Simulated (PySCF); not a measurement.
Match the calculated data to a structure.

All candidates are C2H7BN2.

* Valence photoelectron: vertical ionisation energy: 8.40 eV [ΔSCF PBE0/def2-SVPD]
* Triplet: lowest triplet excitation (Tamm–Dancoff): 4.50 eV [TDA PBE0/def2-SVPD]
* Rotational structure: rotational constants A, B, C: 20.011, 1.961, 1.854 GHz [PBE0-D3(BJ)/def2-SVP]
* UV, first state: lowest singlet excitation: 4.81 eV (258 nm, f = 0.032) [TDDFT PBE0/def2-SVPD]
* Polarisability: 61.4 au [PBE0/def2-SVPD]
* Dipole: 7.44 D [PBE0/def2-SVPD]

Electronic properties: PySCF, gas phase, density fitting. Levels stand in brackets. Isolated species at its PBE0-D3(BJ)/def2-SVP geometry (one conformer only).

Question: Which candidate is it?
A. `C[B@@H-]([NH3+])C#N`
B. `C[NH2+][BH2-]C#N`
C. `CC#[N+][BH2-]N`

Answer: C. It is `CC#[N+][BH2-]N`. Numbering: `[CH3:1][C:2]#[N+:3][BH2-:4][NH2:5]`. The first electron is taken from the HOMO, whose largest Löwdin shares are 0.66 on the boron-bound nitrogen, 0.10 on the four-coordinate boron and 0.07 on each of 2 atoms of one kind (N–H hydrogen). By its constants the optimised geometry is an asymmetric top.

The others, at the same levels:
- `C[NH2+][BH2-]C#N` fails: its computed lowest singlet excitation is 6.39 eV (194 nm, f = 0.005) (against 4.81 eV), vertical ionisation energy is 10.35 eV (against 8.40 eV) and lowest triplet excitation (Tamm–Dancoff) is 5.99 eV (against 4.50 eV).
- `C[B@@H-]([NH3+])C#N` fails: its computed lowest singlet excitation is 6.31 eV (196 nm, f = 0.005) (against 4.81 eV), vertical ionisation energy is 10.24 eV (against 8.40 eV) and lowest triplet excitation (Tamm–Dancoff) is 5.98 eV (against 4.50 eV).

Each candidate is one conformer, not necessarily the lowest. The conformers computed, where there is a choice (atom-mapped SMILES and torsion angles):
- `[CH3:1][C:2]#[N+:3][BH2-:4][NH2:5]`: H–N5–B4–N3 76°, H–N5–B4–N3 -76°
- `[CH3:1][NH2+:2][BH2-:3][C:4]#[N:5]`: C1–N2–B3–C4 -62°

Wall-clock times with 12 atoms in the input: TDDFT PBE0/def2-SVPD (3 runs), 39 to 64 s each; PBE0-D3(BJ)/def2-SVP geometry optimisation, 76 s. They ran on one thread (processor not recorded). The times give a sense of scale, and aren't a controlled comparison.
